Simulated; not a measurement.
Reactions of CH3F2In, SMILES `F[CH](F)[InH2]`.

Calculated with an electronic-structure code (gas phase, PBE0-D4/def2-TZVP geometries, no zero-point term in ΔE). CCSD(T)/CBS is the MP2 limit (def2-TZVPP, def2-QZVPP) plus CCSD(T) − MP2 in def2-TZVPP, frozen cores. This one scheme is used for every species. DFT in def2-TZVPP. Elements past krypton have def2 core potentials. For As, In outer-core shells are correlated without core-valence functions, which leaves a few kJ/mol of doubt a bond. Scalar relativity is left out up to krypton. One conformer a species, not always the lowest.

```csv
reaction,CCSD(T)/CBS(def2) (kcal/mol)
`F[CH](F)[InH2]` + `C[S][AlH][OH]` → `C[S][AlH][O][InH2]` + `FCF`,-26.4
`F[CH](F)[InH2]` + `OC(F)(F)F` → `FC(F)OC(F)(F)F` + `[InH3]`,1.8
`F[CH](F)[InH2]` + `N=C(O)O` → `N=C(O)[O][InH2]` + `FCF`,?
`F[CH](F)[InH2]` + `N[SiH3]` → `FC(F)N[SiH3]` + `[InH3]`,?
`F[CH](F)[InH2]` + `CNC` → `C[N](C)[InH2]` + `FCF`,-18.6
`F[CH](F)[InH2]` + `[AsH3]` → `[AsH2][InH2]` + `FCF`,-30.4
`F[CH](F)[InH2]` + `C=N` → `C=[N][InH2]` + `FCF`,-11.3
`F[CH](F)[InH2]` + `[SiH3]N[SiH3]` → `[SiH3][N]([SiH3])[InH2]` + `FCF`,-24.2
```

**Question.** Fill in the missing values. (Estimate.)

**Answer.** The calculation gave: `F[CH](F)[InH2]` + `N=C(O)O` → `N=C(O)[O][InH2]` + `FCF`: -27.5 kcal/mol; `F[CH](F)[InH2]` + `N[SiH3]` → `FC(F)N[SiH3]` + `[InH3]`: -5.9 kcal/mol.

Largest T1 diagnostic: 0.017, for `C[N](C)[InH2]`.

Wall times of runs on species here (4 to 12 atoms): PBE0-D4/def2-TZVPP single point (19 runs), 0.35 to 8 s each on 2 to 4 threads; PBE0-D4/def2-TZVP vibrational analysis (17 runs), 4.7 s to 3.5 min each on 2 to 4 threads, plus one NVIDIA H100 GPU for one of the runs. They ran on various AMD EPYC, Arm Neoverse and Intel Xeon processors (where recorded). Some hosts and some GPUs were shared, and the program was a development build.
